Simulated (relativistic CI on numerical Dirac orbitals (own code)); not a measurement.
# Energy levels of Ts XLVII

Calculated at this level of theory: Dirac-Coulomb-Breit CI, orbitals from a KLI potential per configuration, a model potential for QED, unscaled Slater integrals (own radial code, finite nucleus).

Configuration list (outside the closed core [Kr] 4d10 4f14): 5s²5p⁶5d³, 5s²5p⁶5d²5f, 5s²5p⁵5d⁴, 5s²5p⁶5d²5g, 5s²5p⁶5d²6s, 5s²5p⁵5d³5f, 5s5p⁶5d⁴, 5s²5p⁶5d5f6s, 5s²5p⁵5d³5g, 5s²5p⁶5d²6p, 5s²5p⁶5d5f5g, 5s5p⁶5d³5f, 5s²5p⁶5d²6d, 5s5p⁶5d³5g, 5s²5p⁶5d²7s, 5s²5p⁶5d²6g, 5s5p⁶5d³6s, 5s²5p⁶5d²8s, 5s²5p⁶5d5f², 5s²5p⁶5f³, 5s²5p⁶5f²5g, 5s²5p⁶5f²6s, 5s²5p⁵5d5f³, 5s²5p⁶5d6s², 5s²5p⁶5f6s², 5s²5p⁶5g6s², 5s²5p⁵5d5f6s², 5s5p⁶5d²6s², 5s5p⁶5d5f6s², 5s5p⁶5d5g6s², 5s5p⁵5d²5f6s². Double excitations out of closed p, d and f shells are left out; levels of such configurations are missing from the list, as are those of other unlisted configurations, and high levels can miss mixing partners. These lack a partner that the ground configuration has and come out too high: 5s²5p⁵5d³5g, 5s²5p⁶5d²6p, 5s5p⁶5d³5f, 5s²5p⁶5d²6d, 5s5p⁶5d³5g.

The lowest level is 5s²5p⁶5d³ ²D3/2, with 42 % of that term; Hund's rules for 5s²5p⁶5d³ give ⁴F with J = 3/2, of which the calculation keeps J, while another term leads.

| No. | Configuration | Term | J | E (eV) | % | Landé g |
| --- | --- | --- | --- | --- | --- | --- |
| 1 | 5s²5p⁶5d³ | ²D | 3/2 | 0.000 | 42 | 0.761 |
| 2 | 5s²5p⁶5d³ | ⁴F | 5/2 | 49.632 | 78 | 1.064 |
| 3 | 5s²5p⁶5d³ | ⁴P | 3/2 | 51.509 | 38 | 1.156 |
| 4 | 5s²5p⁶5d³ | ²H | 9/2 | 53.473 | 50 | 1.026 |
| 5 | 5s²5p⁶5d³ | ⁴P | 1/2 | 53.618 | 55 | 1.775 |
| 6 | 5s²5p⁶5d³ | ²G | 7/2 | 53.667 | 50 | 1.033 |
| 7 | 5s²5p⁶5d³ | ²D | 5/2 | 62.481 | 51 | 1.204 |
| 8 | 5s²5p⁶5d³ | ⁴F | 7/2 | 102.549 | 72 | 1.145 |
| 9 | 5s²5p⁶5d³ | ⁴F | 9/2 | 104.583 | 47 | 1.132 |
| 10 | 5s²5p⁶5d³ | ⁴P | 3/2 | 106.113 | 40 | 1.100 |
| 11 | 5s²5p⁶5d³ | ⁴P | 5/2 | 107.164 | 49 | 1.341 |
| 12 | 5s²5p⁶5d³ | ²P | 1/2 | 107.217 | 55 | 1.552 |
| 13 | 5s²5p⁶5d³ | ²H | 11/2 | 108.008 | 99 | 1.086 |
| 14 | 5s²5p⁶5d³ | ²F | 7/2 | 110.978 | 73 | 1.077 |
| 15 | 5s²5p⁶5d³ | ²F | 5/2 | 111.129 | 44 | 1.072 |
| 16 | 5s²5p⁶5d³ | ²D | 3/2 | 118.898 | 85 | 0.847 |
| 17 | 5s²5p⁶5d³ | ²G | 9/2 | 157.584 | 46 | 1.181 |
| 18 | 5s²5p⁶5d³ | ²P | 3/2 | 162.266 | 46 | 1.176 |
| 19 | 5s²5p⁶5d³ | ²D | 5/2 | 166.187 | 57 | 1.181 |
| 20 | 5p⁵5d⁴(3P) | ⁴P° | 3/2 | 187.072 | 20 | 1.397 |
| 21 | 5p⁵5d⁴(3P) | ⁴D° | 5/2 | 233.434 | 28 | 1.469 |
| 22 | 5p⁵5d⁴(5D) | ⁴P° | 1/2 | 237.001 | 27 | 1.686 |
| 23 | 5p⁵5d⁴(1D) | ²F° | 7/2 | 237.478 | 24 | 1.229 |
| 24 | 5p⁵5d⁴(3P) | ²D° | 3/2 | 237.587 | 26 | 1.294 |
| 25 | 5p⁵5d⁴(3F) | ⁴F° | 9/2 | 237.651 | 27 | 1.187 |
| 26 | 5p⁵5d⁴(1G) | ²H° | 11/2 | 239.965 | 30 | 1.141 |
| 27 | 5p⁵5d⁴(1G) | ²G° | 7/2 | 240.703 | 22 | 1.092 |
| 28 | 5p⁵5d⁴(1G) | ²F° | 5/2 | 242.631 | 24 | 1.047 |
| 29 | 5p⁵5d⁴(3F) | ⁴D° | 3/2 | 244.501 | 21 | 1.382 |
| 30 | 5p⁵5d⁴(3F) | ⁴D° | 5/2 | 245.577 | 23 | 1.239 |
| 31 | 5p⁵5d⁴(3F) | ²G° | 9/2 | 247.148 | 32 | 1.116 |
| 32 | 5p⁵5d⁴(3D) | ²F° | 7/2 | 248.302 | 25 | 1.136 |
| 33 | 5p⁵5d⁴(1G) | ²F° | 5/2 | 252.096 | 33 | 0.855 |
| 34 | 5p⁵5d⁴(1F) | ²D° | 3/2 | 256.250 | 33 | 0.833 |
| 35 | 5p⁵5d⁴(5D) | ⁴D° | 1/2 | 256.635 | 33 | 0.697 |
| 36 | 5d²(3F)5f | ⁴H° | 7/2 | 279.468 | 43 | 0.825 |
| 37 | 5d²(3F)5f | ⁴I° | 9/2 | 280.166 | 55 | 0.823 |
| 38 | 5p⁵5d⁴(5D) | ⁶D° | 7/2 | 283.861 | 31 | 1.359 |
| 39 | 5p⁵5d⁴(5D) | ⁶D° | 9/2 | 284.760 | 27 | 1.256 |
| 40 | 5p⁵5d⁴(5D) | ⁶D° | 3/2 | 286.046 | 22 | 1.474 |
| 41 | 5p⁵5d⁴(5D) | ⁴P° | 1/2 | 286.759 | 34 | 1.583 |
| 42 | 5p⁵5d⁴(3F) | ⁴G° | 11/2 | 287.481 | 34 | 1.190 |
| 43 | 5p⁵5d⁴(5D) | ⁴F° | 5/2 | 288.159 | 22 | 1.317 |
| 44 | 5p⁵5d⁴(3D) | ⁴D° | 7/2 | 288.174 | 29 | 1.157 |
| 45 | 5p⁵5d⁴(3F) | ⁴D° | 5/2 | 288.785 | 32 | 1.293 |
| 46 | 5d²(1D)5f | ²P° | 1/2 | 289.327 | 39 | 0.824 |
| 47 | 5p⁵5d⁴(3H) | ⁴I° | 13/2 | 289.948 | 45 | 1.151 |
| 48 | 5p⁵5d⁴(3H) | ⁴H° | 9/2 | 290.460 | 24 | 1.119 |
| 49 | 5p⁵5d⁴(3G) | ⁴G° | 11/2 | 290.822 | 30 | 1.146 |
| 50 | 5p⁵5d⁴(3D) | ⁴P° | 3/2 | 290.971 | 25 | 1.271 |
| 51 | 5p⁵5d⁴(3G) | ⁴F° | 7/2 | 291.051 | 26 | 1.150 |
| 52 | 5d²(1S)5f | ²F° | 5/2 | 291.590 | 34 | 0.894 |
| 53 | 5p⁵5d⁴(1I) | ²K° | 15/2 | 291.806 | 55 | 1.121 |
| 54 | 5p⁵5d⁴(3F) | ⁴F° | 5/2 | 291.848 | 19 | 1.071 |
| 55 | 5p⁵5d⁴(3F) | ²G° | 9/2 | 291.995 | 31 | 1.114 |
| 56 | 5p⁵5d⁴(1G) | ²H° | 11/2 | 292.274 | 41 | 1.086 |
| 57 | 5p⁵5d⁴(3P) | ⁴D° | 7/2 | 292.627 | 20 | 1.174 |
| 58 | 5p⁵5d⁴(1G) | ²G° | 9/2 | 293.907 | 29 | 1.116 |
| 59 | 5p⁵5d⁴(1G) | ²F° | 5/2 | 294.474 | 38 | 1.030 |
| 60 | 5p⁵5d⁴(3P) | ⁴D° | 7/2 | 295.474 | 31 | 1.196 |
| 61 | 5p⁵5d⁴(1I) | ²I° | 13/2 | 295.790 | 56 | 1.095 |
| 62 | 5p⁵5d⁴(3F) | ⁴F° | 3/2 | 296.036 | 27 | 1.139 |
| 63 | 5p⁵5d⁴(3F) | ⁴G° | 11/2 | 298.513 | 43 | 1.165 |
| 64 | 5p⁵5d⁴(3D) | ²D° | 3/2 | 298.658 | 36 | 1.088 |
| 65 | 5p⁵5d⁴(1G) | ²F° | 5/2 | 299.921 | 23 | 1.162 |
| 66 | 5p⁵5d⁴(3H) | ²H° | 9/2 | 300.075 | 22 | 1.098 |
| 67 | 5p⁵5d⁴(3F) | ⁴D° | 1/2 | 301.609 | 59 | 0.657 |
| 68 | 5p⁵5d⁴(3F) | ⁴D° | 3/2 | 301.904 | 28 | 1.022 |
| 69 | 5p⁵5d⁴(3F) | ²F° | 5/2 | 302.128 | 26 | 1.137 |
| 70 | 5p⁵5d⁴(1D) | ²F° | 7/2 | 302.996 | 23 | 1.168 |

Energies count from the lowest computed level; ° marks odd parity. Percentages are summed over parent terms; the parents shown are those of the largest component, closed shells are left out there.

The mean weight of the leading LS term, summed over parents, in these 70 levels is 38 %, and that of the leading jj configuration (from the same eigenvectors) 94 %, so jj coupling describes them better and the LS labels are nominal.

At this charge energies of transitions that change n are usually good to better than 1 %, and those within a shell (Δn = 0) to a few per cent.

LS names give the leading component of a level, which can be under half, so a name can repeat, a term be missing and a line seem to break the LS rules.

Cost: the run behind this took 7.5 s on one thread of Intel Xeon 6975P-C (Granite Rapids). The host was shared, so the time is rough.
